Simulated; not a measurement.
Results of a calculation; reference values are marked as such.
Cr XXIV, configuration 1s1 (the NIST ground configuration). Code: a radial shooting solver on a logarithmic mesh with Libxc functionals. Model: scalar-relativistic Kohn-Sham, exchange-only LDA, spin-polarised, spherical densities, point nucleus; open shells are filled with parallel spins first.

Normalised radial functions P(r) = r R(r), r in bohr:

```
   r/bohr * 1s up, o 2s up (the largest magnitude, 3.6, reaches the edge; | marks zero, & curves that meet)
 0.003701                             | o   *
 0.004485                             |  o   *
 0.005434                             |  o     *
 0.006584                             |   o     *
 0.007978                             |   o       *
 0.009589                             |    o        *
  0.01162                             |     o         *
  0.01408                             |     o           *
  0.01706                             |      o            *
  0.02067                             |       o             *
  0.02504                             |       o               *
   0.0301                             |       o                 *
  0.03648                             |       o                  *
   0.0442                             |      o                   *
  0.05355                             |     o                   *
  0.06489                             |   o                   *
  0.07799                             |o                   *
   0.0945                          o  |                *
   0.1145                      o      |            *
   0.1387                  o          |        *
   0.1681               o             |    *
   0.2021             o               |  *
   0.2448             o               |*
   0.2967                o            *
   0.3595                   o         *
   0.4356                       o     *
   0.5236                          o  *
   0.6344                            o*
   0.7686                             &
```

1s up: eigenvalue -7721.6 eV, 0 radial nodes, <r> = 0.0620 bohr, 90 % of the charge inside 0.110 bohr. 2s up (empty): eigenvalue -1874.2 eV, 1 radial node at r = 0.0824 bohr, <r> = 0.251 bohr, 90 % of the charge inside 0.383 bohr.

Timing: the calculation behind this took 0.03 s on one thread (processor not recorded).
